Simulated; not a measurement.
Species: Am XXXIII. Configuration: [Kr] 4d10 4f14 5s2 5p1.

Calculated with a radial shooting solver on a logarithmic mesh with Libxc functionals: Dirac Kohn-Sham, PBE, spin-unpolarised, spherical densities, finite nucleus; open shells are shared between the two j in proportion to 2j + 1; Fermi nuclear charge, rms radius 5.9048 fm.

Energy parts (eV):
| part | energy |
|---|---|
| total | -817156.61 |
| kinetic | 1019680.44 |
| electron-nucleus | -2063769.94 |
| Hartree | 239732.31 |
| exchange-correlation | -12799.42 |

Orbitals (lengths in bohr, moments of r in powers of bohr):
1s1/2: occ. 2; eigenvalue (eV) -126059.0; <r> 0.01302
2s1/2: occ. 2; eigenvalue (eV) -24616.36; <r> 0.05378
2p1/2: occ. 2; eigenvalue (eV) -23829.41; <r> 0.04331
2p3/2: occ. 4; eigenvalue (eV) -19331.64; <r> 0.05395
3s1/2: occ. 2; eigenvalue (eV) -6973.072; <r> 0.1400
3p1/2: occ. 2; eigenvalue (eV) -6608.472; <r> 0.1312
3p3/2: occ. 4; eigenvalue (eV) -5559.888; <r> 0.1502
3d3/2: occ. 4; eigenvalue (eV) -4979.461; <r> 0.1292
3d5/2: occ. 6; eigenvalue (eV) -4770.008; <r> 0.1347
4s1/2: occ. 2; eigenvalue (eV) -2474.563; <r> 0.3014
4p1/2: occ. 2; eigenvalue (eV) -2306.805; <r> 0.2986
4p3/2: occ. 4; eigenvalue (eV) -2022.931; <r> 0.3341
4d3/2: occ. 4; eigenvalue (eV) -1754.968; <r> 0.3277
4d5/2: occ. 6; eigenvalue (eV) -1702.382; <r> 0.3379
4f5/2: occ. 6; eigenvalue (eV) -1350.731; <r> 0.3193
4f7/2: occ. 8; eigenvalue (eV) -1336.186; <r> 0.3240
5s1/2: occ. 2; eigenvalue (eV) -1180.127; <r> 0.5782
5p1/2: occ. 0.333333; eigenvalue (eV) -1107.390; <r> 0.5886
5p3/2: occ. 0.666667; eigenvalue (eV) -1016.321; <r> 0.6407

The highest occupied level is 5p3/2 at -1016.3 eV. The electron density at the nucleus is 7.884e+06 e/bohr^3. The density falls to 0.001 e/bohr^3 at r = 1.31 bohr. For comparison, the ionisation energy in NIST's Atomic Spectra Database is 1130 eV (theoretical). In exact Kohn-Sham theory the highest level is minus the ionisation energy; the functional's error, spin-orbit coupling or QED terms that a run lacks, the filling of open shells and the uncertainty of a tabulated value can all part the two.

Beside tabulated values, note that spin-unpolarised runs miss the spin-polarisation part of the exchange energy of open shells.

Cost: the run behind this took 0.17 s on one thread (processor not recorded).
